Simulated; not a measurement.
The numbers below are computed, except where a source is named.
Ce XL, 19 electrons, occupied as [Ar] 4s1 (not the ground configuration). Code: a radial shooting solver on a logarithmic mesh with Libxc functionals. Model: scalar-relativistic Kohn-Sham, OLYP, spin-unpolarised, spherical densities, point nucleus.

Unscreened Slater integrals over Kohn-Sham orbitals (hartree).

integral,value
"F0(4s,4s)",1.8209
"F0(4s,3p)",2.2371
"G1(4s,3p)",0.23292
"F0(4s,3s)",2.2243
"G0(4s,3s)",0.17760
"F0(4s,2p)",2.5653
"G1(4s,2p)",0.14237
"F0(3p,3p)",3.5925
"F2(3p,3p)",1.8052
"F0(3p,3s)",3.5385
"G1(3p,3s)",2.2936
"F0(3p,2p)",4.7569
"F2(3p,2p)",1.2065
"G0(3p,2p)",0.47986
"G2(3p,2p)",0.52926
"F0(3s,3s)",3.4959
"F0(3s,2p)",4.5807
"G1(3s,2p)",0.47007
"F0(2p,2p)",9.9736
"F2(2p,2p)",4.7350

Timing: the run behind this took 0.06 s of wall time on one thread (processor not recorded).
